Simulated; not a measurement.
Series: H-ended C [110] rods of face-fused adamantane cages. Isolated molecules, 0 K electronic values unless said otherwise. Each species was relaxed from one start; no search for lower structures was made at this level. Strings in code marks are SMILES. All members: neutral, multiplicity 1. Level: PBE0-D3(BJ)/def2-SVP // PBE-D3(BJ)/def2-SVP.

| species | n (atoms other than H) | 1/n | HOMO–LUMO gap (eV) |
|---|---|---|---|
| C46H52 rod of 10 cages | 46 | 0.0217 | 7.91 |
| C38H44 rod of 8 cages | 38 | 0.0263 | 8.00 |
| C30H36 rod of 6 cages `C1C2CC3C4CC56CC78CC9CC%10C%11CC%12%13CC(C2)(C(C14)C5C%12C%107)C3C6C%13C8C%11C9` | 30 | 0.0333 | 8.12 |
| C22H28 rod of 4 cages `C1C2CC3C4CC56CC7CC8C9CC(C2)(C(C14)C85)C3C6C9C7` | 22 | 0.0455 | 8.31 |
| C18H24 rod of 3 cages `C1C2C3CC4CC2C2C5CC6CC(C15)C3C2(C4)C6` | 18 | 0.0556 | 8.44 |
| C14H20 rod of 2 cages `C1C2CC3C4CC5CC(C14)C(C2)C3C5` | 14 | 0.0714 | withheld |
| C10H16 rod of 1 cage `C1C2CC3CC1CC(C2)C3` | 10 | 0.1000 | 9.07 |

Fit HOMO–LUMO gap = a + b·x to the 6 complete rows by least squares, with x = 1/n. Give a, b and the rms residual, and predict the withheld value.

Means of the 6 rows: x̄ = 0.047067, ȳ = 8.3083 eV. Σ(x − x̄)² = 0.0041415 and Σ(x − x̄)(y − ȳ) = 0.060539, so b = 14.618 and a = ȳ − b·x̄ = 7.620 eV. The rms residual is 0.017 eV. At x = 0.0714 the line gives 8.66 eV. The run for C14H20 rod of 2 cages `C1C2CC3C4CC5CC(C14)C(C2)C3C5` gave 8.70 eV, so the line is off by 0.04 eV, more than twice the rms residual.

Codes: unnamed code.
